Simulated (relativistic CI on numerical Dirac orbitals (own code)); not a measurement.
# Level scheme of Sg¹⁴⁺

Computed by Dirac-Coulomb-Breit CI, KLI orbitals optimised for each configuration, a model potential for QED, unscaled Slater integrals (own radial code, finite nucleus).

Configurations in the expansion (outside the closed core [Xe] 4f14 5d10 6p6): 5f6 6s2, 5f8, 5f7 6s, 5f5 6s2 7s, 5f4 6s2 7s2, 5f5 6s2 8s, 5f6 7s2. Levels of other configurations are missing.

| No. | Configuration | Term | J | E (cm⁻¹) | % | Next component (%) | Landé g |
| --- | --- | --- | --- | --- | --- | --- | --- |
| 41 | 5f6 6s2 | 5I | 8 | 112773.6 | 39 | 27 3K | 1.138 |
| 42 | 5f6 6s2 | 5G | 2 | 113246.7 | 22 | 19 5F | 1.080 |
| 43 | 5f6 6s2 | 5H | 3 | 114933.6 | 25 | 17 5F | 1.027 |
| 44 | 5f6 6s2 | 3O | 10 | 116972.0 | 42 | 41 5L | 1.047 |
| 45 | 5f6 6s2 | 3H | 5 | 117223.6 | 35 | 18 5H | 1.064 |
| 46 | 5f6 6s2 | 5D | 3 | 117412.0 | 33 | 22 5H | 1.122 |
| 47 | 5f6 6s2 | 5F | 4 | 120287.9 | 24 | 20 5H | 1.116 |
| 48 | 5f6 6s2 | 5H | 6 | 120291.2 | 30 | 21 5K | 1.077 |
| 49 | 5f6 6s2 | 5F | 5 | 121087.8 | 30 | 21 5G | 1.166 |
| 50 | 5f6 6s2 | 3P | 1 | 121443.3 | 41 | 35 5D | 1.290 |
| 51 | 5f6 6s2 | 5L | 9 | 121719.9 | 37 | 31 3N | 1.027 |
| 52 | 5f6 6s2 | 3M | 8 | 123170.3 | 37 | 15 3K | 1.018 |
| 53 | 5f6 6s2 | 3I | 7 | 123439.9 | 27 | 17 5H | 1.089 |
| 54 | 5f6 6s2 | 5D | 4 | 123546.0 | 37 | 24 3F | 1.235 |
| 55 | 5f6 6s2 | 5G | 6 | 124719.9 | 30 | 16 5L | 1.097 |
| 56 | 5f6 6s2 | 5G | 5 | 125692.5 | 25 | 19 5I | 1.074 |
| 57 | 5f6 6s2 | 3O | 11 | 126557.1 | 67 | 33 3N | 1.033 |
| 58 | 5f6 6s2 | 5P | 1 | 127077.3 | 38 | 26 5D | 1.494 |
| 59 | 5f6 6s2 | 3H | 4 | 127362.0 | 33 | 23 3F | 1.062 |
| 60 | 5f6 6s2 | 5I | 7 | 128451.8 | 33 | 26 3K | 1.102 |
| 61 | 5f6 6s2 | 3O | 12 | 129510.8 | 58 | 42 1Q | 1.047 |
| 62 | 5f6 6s2 | 5H | 3 | 129819.2 | 20 | 18 5G | 0.993 |
| 63 | 5f6 6s2 | 5K | 9 | 130367.6 | 43 | 20 3M | 1.096 |
| 64 | 5f6 6s2 | 3K | 6 | 130876.4 | 31 | 27 5I | 1.008 |
| 65 | 5f6 6s2 | 3G | 5 | 132347.0 | 33 | 19 3H | 1.123 |
| 66 | 5f6 6s2 | 3H | 4 | 132599.1 | 21 | 18 5G | 0.996 |
| 67 | 5f6 6s2 | 3D | 2 | 133267.2 | 22 | 19 3F | 1.058 |
| 68 | 5f6 6s2 | 3I | 5 | 134070.8 | 36 | 19 3H | 1.003 |
| 69 | 5f6 6s2 | 3M | 8 | 134511.4 | 50 | 20 3K | 1.006 |
| 70 | 5f6 6s2 | 3K | 7 | 134892.6 | 35 | 23 5H | 1.075 |
| 71 | 5f6 6s2 | 3P | 0 | 134900.3 | 38 | 37 5D |  |
| 72 | 5f6 6s2 | 5H | 6 | 135501.5 | 25 | 15 1I | 1.063 |
| 73 | 5f6 6s2 | 5G | 3 | 136339.7 | 36 | 17 3G | 0.940 |
| 74 | 5f6 6s2 | 3P | 2 | 136591.0 | 22 | 22 5D | 1.289 |
| 75 | 5f6 6s2 | 3N | 10 | 136937.4 | 51 | 26 1N | 1.025 |
| 76 | 5f6 6s2 | 5G | 4 | 137330.0 | 29 | 18 3G | 1.033 |
| 77 | 5f6 6s2 | 3G | 3 | 137948.6 | 39 | 21 3D | 1.019 |
| 78 | 5f6 6s2 | 3K | 8 | 138395.9 | 34 | 18 3M | 1.079 |
| 79 | 5f6 6s2 | 3H | 4 | 139135.7 | 26 | 20 1G | 0.993 |
| 80 | 5f6 6s2 | 3K | 7 | 139257.7 | 28 | 23 3L | 1.039 |
| 81 | 5f6 6s2 | 1H | 5 | 140435.1 | 19 | 16 3I | 1.020 |
| 82 | 5f6 6s2 | 3M | 9 | 141576.8 | 48 | 40 1M | 1.023 |
| 83 | 5f6 6s2 | 3F | 3 | 141615.5 | 26 | 15 5P | 1.124 |
| 84 | 5f6 6s2 | 1D | 2 | 141701.3 | 22 | 19 5D | 1.211 |
| 85 | 5f6 6s2 | 3I | 6 | 141752.1 | 31 | 16 1I | 1.080 |
| 86 | 5f6 6s2 | 3G | 4 | 143371.2 | 25 | 20 3F | 1.094 |
| 87 | 5f6 6s2 | 3K | 8 | 143528.1 | 49 | 36 3L | 1.070 |
| 88 | 5f6 6s2 | 3F | 2 | 145574.6 | 35 | 18 3D | 0.982 |
| 89 | 5f6 6s2 | 3K | 7 | 145687.7 | 33 | 24 3I | 1.064 |
| 90 | 5f6 6s2 | 3P | 1 | 146227.9 | 35 | 23 5P | 1.379 |
| 91 | 5f6 6s2 | 3I | 5 | 146758.1 | 37 | 30 3H | 0.977 |
| 92 | 5f6 6s2 | 5G | 4 | 146811.9 | 15 | 13 1G | 1.099 |
| 93 | 5f6 6s2 | 3K | 6 | 147006.8 | 32 | 23 3I | 0.995 |
| 94 | 5f6 6s2 | 3L | 9 | 148101.1 | 61 | 21 1M | 1.071 |
| 95 | 5f6 6s2 | 3D | 3 | 148691.8 | 26 | 17 3F | 1.109 |
| 96 | 5f6 6s2 | 3K | 6 | 149781.6 | 34 | 22 5G | 1.072 |
| 97 | 5f6 6s2 | 3H | 6 | 151721.0 | 46 | 17 1I | 1.097 |
| 98 | 5f6 6s2 | 3F | 4 | 152731.1 | 40 | 17 3H | 1.111 |
| 99 | 5f6 6s2 | 5F | 3 | 153281.3 | 19 | 17 3F | 1.177 |
| 100 | 5f6 6s2 | 3F | 2 | 153456.6 | 25 | 17 3D | 1.013 |
| 101 | 5f6 6s2 | 5F | 1 | 153521.2 | 36 | 26 3D | 0.781 |
| 102 | 5f6 6s2 | 3L | 7 | 153558.4 | 35 | 24 5I | 1.063 |
| 103 | 5f6 6s2 | 3O | 10 | 154308.3 | 30 | 30 5L | 1.058 |
| 104 | 5f6 6s2 | 3G | 5 | 154757.2 | 42 | 29 3H | 1.100 |
| 105 | 5f6 6s2 | 3G | 4 | 155461.2 | 21 | 17 3H | 1.052 |
| 106 | 5f6 6s2 | 3P | 0 | 155933.8 | 65 | 29 1S |  |
| 107 | 5f6 6s2 | 5I | 8 | 156354.4 | 26 | 21 1L | 1.072 |
| 108 | 5f6 6s2 | 3I | 5 | 156548.8 | 28 | 16 5H | 1.032 |
| 109 | 5f6 6s2 | 1F | 3 | 157141.8 | 22 | 16 3F | 1.036 |
| 110 | 5f6 6s2 | 3M | 9 | 158349.7 | 48 | 21 1M | 1.034 |

Energies count from the lowest computed level.

The mean weight of the leading LS term, summed over parents, in these 70 levels is 34 %, and that of the leading jj configuration (from the same eigenvectors) 68 %, so jj coupling describes them better and the LS labels are nominal.

At this charge energies of transitions that change n are usually good to better than 1 %, and those within a shell (Δn = 0) to a few per cent. Terms inside the open d or f shell come out 10 to 20 % too wide with unscaled integrals. Levels and lines within the n = 5 or 6 shells can be off by up to 10 % or somewhat more, and those that change n by about 2 %, since core polarisation is missing.

LS names give the leading component of a level, which can be under half, so a name can repeat, a term be missing and a line seem to break the LS rules.

Cost: the run behind this took 1.6 s (wall time) on one thread (processor not recorded).
